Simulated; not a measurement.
La4+, 53 electrons, occupied as [Kr] 4d10 5s2 5p5 (the NIST ground configuration).

Calculated with a radial shooting solver on a logarithmic mesh with Libxc functionals: scalar-relativistic Kohn-Sham, LDA (Slater exchange, Perdew-Wang correlation), spin-polarised, spherical densities, point nucleus; open shells are filled with parallel spins first (spin-orbit coupling, left out, can overturn this in heavy ions).

Energy parts (eV):
| part | energy |
|---|---|
| total | -230852.35 |
| kinetic | 244144.55 |
| electron-nucleus | -556852.56 |
| Hartree | 87175.18 |
| exchange-correlation | -5319.51 |

Orbitals (lengths in bohr, moments of r in powers of bohr; r(max) is where P^2 peaks; r(90%) holds 90 % of the orbital's charge):
orbital,occ.,eigenvalue (eV),r(90%),<1/r>,r(max)
1s up,1,-38750.91,0.0452,61.96,0.01609
1s down,1,-38750.83,0.0452,61.96,0.01609
2s up,1,-6202.259,0.166,14.27,0.09102
2s down,1,-6202.215,0.166,14.27,0.09102
2p up,3,-5565.655,0.153,13.55,0.07314
2p down,3,-5565.593,0.153,13.55,0.07314
3s up,1,-1356.272,0.419,5.163,0.2607
3s down,1,-1356.205,0.419,5.163,0.2607
3p up,3,-1152.967,0.425,4.896,0.2550
3p down,3,-1152.895,0.425,4.897,0.2550
3d up,5,-860.0972,0.407,4.645,0.2099
3d down,5,-860.0290,0.407,4.645,0.2099
4s up,1,-303.7912,0.940,2.154,0.6080
4s down,1,-303.6540,0.940,2.154,0.6081
4p up,3,-237.5702,1.01,1.987,0.6351
4p down,3,-237.4211,1.01,1.988,0.6351
4d up,5,-141.7014,1.15,1.728,0.6712
4d down,5,-141.5064,1.15,1.730,0.6711
5s up,1,-75.1849,2.15,0.8780,1.390
5s down,1,-74.4189,2.15,0.8789,1.388
5p up,3,-57.5954,2.44,0.7697,1.548
5p down,2,-56.8264,2.45,0.7688,1.547

The highest occupied level is 5p down at -56.826 eV. Spin moment in Bohr magnetons: 1. Summed over all electrons, <r^2> = 34.09 bohr^2, which gives a Langevin (diamagnetic) susceptibility term of -27 x 10^-6 cm^3/mol. For comparison, the ionisation energy in NIST's Atomic Spectra Database is 62 eV (semi-empirical). In exact Kohn-Sham theory the highest level is minus the ionisation energy, but local and semilocal functionals leave it too shallow, through self-interaction and a potential that decays too fast; potentials with the right tail come closer. The density falls to 0.001 e/bohr^3 at r = 3.35 bohr.

The run behind this took 0.24 s of wall time on one thread (processor not recorded).
